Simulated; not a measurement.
A set of 12 reactions (hydrogenolysis), with CCSD(T)/CBS values in kJ/mol:

```tsv
reaction	ΔE
`CC[Si]O` + H₂ → `C[Si]O` + CH₄	-78.0
`O[SiH](Cl)[Si](O)(Cl)Cl` + H₂ → `O[SiH2][Si](O)(Cl)Cl` + HCl	89.8
`C[C@H]1O[Si@H]1F` + H₂ → `F[SiH]1CO1` + CH₄	-53.0
`BN[SiH2]CO` + H₂ → `BN[SiH2]C` + H₂O	-142.0
`C#[C][In]([F])[Cl]` + H₂ → `C#[C][InH][Cl]` + H–F	29.9
`CC(F)C1=C[SiH2]1` + H₂ → `CCC1=C[SiH2]1` + H–F	-96.0
`FC1=CCB1` + H₂ → `B1C=CC1` + H–F	-105.3
`O[SiH]1CS1` + H₂ → `C1[SiH2]S1` + H₂O	79.5
`BCOC#N` + H₂ → `BC` + `N#CO`	-101.8
`O=COC[SiH3]` + H₂ → `COC=O` + SiH₄	-40.6
`FC(F)N[SiH3]` + H₂ → `FCN[SiH3]` + H–F	-61.8
`N=C(F)CCl` + H₂ → `CC(=N)F` + HCl	-93.3
```

Gas-phase electronic energies from the program, PBE0-D4/def2-TZVP geometries. CCSD(T)/CBS is the MP2 limit (def2-TZVPP, def2-QZVPP) plus CCSD(T) − MP2 in def2-TZVPP, frozen cores. This one scheme is used for every species. DFT in def2-TZVPP. def2 core potentials past Kr. For In outer-core shells are correlated without core-valence functions, which leaves a few kJ/mol of doubt a bond. Each species was taken in one conformer, which may not be the lowest.

**Question.** Give the mean, mean absolute and largest difference (level minus CCSD(T)/CBS, kJ/mol) for: r2SCAN-D4, B2PLYP, r2SCAN, PBE0, HF/def2-TZVPP, MP2/def2-TZVPP, SCS-MP2/def2-TZVPP, CCSD/def2-TZVPP, CCSD(T)/def2-TZVPP, HF/def2-QZVPP, MP2/def2-QZVPP, SCS-MP2/def2-QZVPP, MP2/CBS(def2), CCSD/CBS(def2). (Best estimate.)

**Answer.** The calculation gave: 
```json
{"level": "r2SCAN-D4", "mean": "7.3", "mean absolute": "7.5", "largest": "19.7"}
{"level": "B2PLYP", "mean": "0.0", "mean absolute": "5.1", "largest": "9.4"}
{"level": "r2SCAN", "mean": "6.3", "mean absolute": "7.0", "largest": "19.5"}
{"level": "PBE0", "mean": "-2.0", "mean absolute": "6.1", "largest": "11.7"}
{"level": "HF/def2-TZVPP", "mean": "-10.1", "mean absolute": "12.7", "largest": "-29.7"}
{"level": "MP2/def2-TZVPP", "mean": "0.7", "mean absolute": "2.4", "largest": "6.4"}
{"level": "SCS-MP2/def2-TZVPP", "mean": "0.0", "mean absolute": "2.2", "largest": "-5.5"}
{"level": "CCSD/def2-TZVPP", "mean": "-4.1", "mean absolute": "4.9", "largest": "-10.9"}
{"level": "CCSD(T)/def2-TZVPP", "mean": "-0.4", "mean absolute": "3.0", "largest": "-6.3"}
{"level": "HF/def2-QZVPP", "mean": "-10.0", "mean absolute": "12.4", "largest": "-29.5"}
{"level": "MP2/def2-QZVPP", "mean": "1.0", "mean absolute": "3.6", "largest": "8.1"}
{"level": "SCS-MP2/def2-QZVPP", "mean": "0.1", "mean absolute": "1.3", "largest": "4.0"}
{"level": "MP2/CBS(def2)", "mean": "1.1", "mean absolute": "4.8", "largest": "10.8"}
{"level": "CCSD/CBS(def2)", "mean": "-3.8", "mean absolute": "3.8", "largest": "-5.6"}
```

The largest T1 diagnostic in the set is 0.015, for `O=COC[SiH3]` (customary mark 0.02).

CCSD(T)/CBS is a level of theory with its own doubt, and the functionals carry their triple-zeta basis error, so these figures describe this set and don't rank the functionals.

Wall times of runs on species here (2 to 13 atoms): PBE0-D4/def2-TZVPP single point (31 runs), 0.05 to 5 s each on 2 to 4 threads, plus one NVIDIA H100 GPU for 2 of the runs; r2SCAN-D4/def2-TZVPP single point (31 runs), 0.2 to 8 s each on 2 to 4 threads, plus one NVIDIA H100 GPU for 2 of the runs; CCSD(T)/def2-QZVPP single point (11 runs), 0.15 to 18 s each on 2 threads, plus one NVIDIA H100 GPU for 5 of the runs; PBE0-D4/def2-TZVP relaxation (31 runs), 0.15 to 62 s each on 2 to 4 threads, plus one NVIDIA H100 GPU for 2 of the runs; CCSD(T)/def2-TZVPP single point (31 runs), 0.1 s to 8.1 min each on 2 to 4 threads, plus one NVIDIA H100 GPU for 4 of the runs; PBE0-D4/def2-TZVP vibrational analysis (23 runs), 0.15 s to 3.8 min each on 2 to 4 threads. They ran on various AMD EPYC, Arm Neoverse and Intel Xeon processors (where recorded). Some hosts and some GPUs were shared, so the times are rough. The program was a development build.
